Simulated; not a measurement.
`CCB(C)O` + `CCCCC(C)CC` → `CCB(O)CC` + `CCCCC(C)C`  (formal exchange of groups at a B–C bond)

Calculated with an electronic-structure code (gas phase, PBE0-D4/def2-TZVP geometries, no zero-point term in ΔE). CCSD(T)/CBS is the MP2 limit (def2-TZVPP, def2-QZVPP) plus CCSD(T) − MP2 in def2-TZVPP, frozen cores. Functionals use def2-TZVPP. Each species was taken in one conformer, which may not be the lowest.

`CCB(C)O`:

Cartesian coordinates in Å:
```
C -1.676 0.729 0.685
C -0.814 -0.277 -0.067
B 0.746 -0.023 -0.056
C 1.739 -0.917 -0.879
O 1.285 1.002 0.662
H -1.416 0.769 1.749
H -2.739 0.482 0.634
H -1.566 1.740 0.279
H -0.981 -1.287 0.330
H -1.138 -0.348 -1.113
H 2.772 -0.824 -0.537
H 1.715 -0.601 -1.930
H 1.454 -1.972 -0.875
H 0.620 1.526 1.118
```

`CCCCC(C)CC`:

Z-matrix (Å, degrees):
```
C
C 1 1.519
H 1 1.092 2 111.7
H 1 1.094 2 111.0 3 -120.2
H 1 1.094 2 111.1 3 120.3
C 2 1.521 1 112.7 3 179.7
H 2 1.095 1 109.3 3 57.4
H 2 1.097 1 109.7 3 -58.4
C 6 1.523 2 114.5 1 175.2
H 6 1.096 2 108.7 1 54.0
H 6 1.096 2 109.2 1 -60.5
C 9 1.529 6 116.5 2 58.3
H 9 1.097 6 108.6 2 -64.0
H 9 1.098 6 109.0 2 -178.9
C 12 1.522 9 109.4 6 -177.3
C 12 1.526 9 111.8 6 58.1
H 12 1.098 9 108.2 6 -60.2
H 15 1.093 12 110.9 9 53.9
H 15 1.091 12 112.2 9 174.2
H 15 1.095 12 110.7 9 -65.4
C 16 1.520 12 114.5 9 -176.5
H 16 1.098 12 108.7 9 60.5
H 16 1.094 12 109.0 9 -54.6
H 21 1.092 16 111.0 12 174.9
H 21 1.094 16 111.0 12 55.4
H 21 1.092 16 112.1 12 -65.0
```

`CCB(O)CC`:

Cartesian coordinates in Å:
```
C -0.743 -0.259 1.869
C 0.553 0.435 1.463
B 0.864 0.510 -0.077
O 1.536 1.622 -0.499
C 0.450 -0.608 -1.115
C -0.927 -0.314 -1.725
H -1.619 0.300 1.528
H -0.827 -0.357 2.954
H -0.814 -1.264 1.445
H 1.402 -0.118 1.897
H 0.613 1.435 1.904
H 1.754 1.597 -1.435
H 1.191 -0.679 -1.922
H 0.425 -1.592 -0.636
H -1.704 -0.283 -0.959
H -0.940 0.651 -2.239
H -1.214 -1.077 -2.453
```

`CCCCC(C)C`:

Z-matrix (Å, degrees):
```
C
C 1 1.519
H 1 1.094 2 111.1
H 1 1.094 2 111.1 3 -119.5
H 1 1.092 2 111.7 3 120.2
C 2 1.520 1 113.0 3 59.8
H 2 1.096 1 109.7 3 -178.1
H 2 1.096 1 109.6 3 -62.2
C 6 1.520 2 113.1 1 -179.8
H 6 1.096 2 108.8 1 -57.1
H 6 1.098 2 109.2 1 58.2
C 9 1.526 6 115.2 2 -175.8
H 9 1.097 6 108.7 2 -53.8
H 9 1.099 6 109.4 2 61.3
C 12 1.522 9 112.3 6 -62.9
C 12 1.522 9 110.4 6 173.4
H 12 1.099 9 107.6 6 55.8
H 15 1.093 12 111.0 9 -178.9
H 15 1.092 12 112.2 9 60.7
H 15 1.095 12 110.5 9 -59.6
H 16 1.093 12 111.4 9 -177.8
H 16 1.095 12 110.6 9 62.5
H 16 1.093 12 111.4 9 -57.2
```

| species | r2SCAN0 energy (Eh) |
| --- | --- |
| `CCB(C)O` | -219.81810 |
| `CCCCC(C)CC` | -315.59453 |
| `CCB(O)CC` | -259.11086 |
| `CCCCC(C)C` | -276.29689 |

Question: Work out ΔE.

Answer: ΔE = (-259.11086) + (-276.29689) − (-219.81810) − (-315.59453) = 0.00488 Eh = +3.1 kcal/mol. CCSD(T)/CBS gives +3.0 kcal/mol.

Largest T1 diagnostic among the species: 0.011.

Leaving LDA and LC-ωPBE aside and taking each functional with its dispersion term where it has one, the values, not all of them listed here, spread over 1.0 kcal/mol, from B2PLYP to B97M-V. LDA lies +2.0 kcal/mol from PBE without D4. In def2-TZVPP, CCSD(T) changes the Hartree–Fock value by +1.8 kcal/mol (the triples alone add +0.2 kcal/mol) and MP2 changes it by +2.0 kcal/mol.

Wall times of runs on species here (14 to 26 atoms): LC-wPBE/def2-TZVPP single point, 2.2 s on 8 threads; PBE0-D4/def2-TZVPP single point (4 runs), 1.9 to 7.5 s each on 3 to 8 threads, plus one NVIDIA H100 GPU for 2 of the runs; B97M-V/def2-TZVPP single point (4 runs), 2.7 to 9.5 s each on 3 to 8 threads, plus one NVIDIA H100 GPU for 2 of the runs; PBE0-D4/def2-TZVP relaxation (4 runs), 10 to 36 s each on 3 to 8 threads, plus one NVIDIA H100 GPU for 2 of the runs; CCSD(T)/def2-TZVPP single point (4 runs), 36 s to 7.4 min each on 3 to 8 threads, plus one NVIDIA H100 GPU for 2 of the runs; PBE0-D4/def2-TZVP vibrational analysis, 3.1 min on 4 threads. They ran on Arm Neoverse V2 or Intel Xeon at 2.8 GHz (where recorded). Some hosts and some GPUs were shared, so the times are rough. The program was a development build.
